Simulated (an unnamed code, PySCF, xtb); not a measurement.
Reaction 2 R1 → P1, each structure at its B3LYP-D3(BJ)/def2-TZVP stationary point, reached from a drawn start (curvature not checked).
R1: H2 (SMILES [H][H]), charge 0, multiplicity 1.
P1, H4 (SMILES [H][H].[H][H]) (charge 0, multiplicity 1):
```xyz
4

H      0.000     0.372    -1.860
H      0.000    -0.372    -1.860
H      0.000     0.372     1.860
H      0.000    -0.372     1.860
```

P less R. No zero-point or thermal terms. One arrangement of each flexible species, with no search for the lowest. No counterpoise correction.

The values were computed with the unnamed code (Gaussian orbitals); PySCF for M06-2X; xtb for the GFN methods. Each number belongs to the level named beside it.

Q: Predict the reaction energy from GFN1-xTB.

A: -1 meV

Q: Estimate the reaction energy that CCSD(T)/aug-cc-pVQZ returns for this input.

A: -1 meV

Q: What is the computed reaction energy (M06-2X/def2-TZVPPD)?

A: -4 meV

The unnamed code is a program for electronic structure.
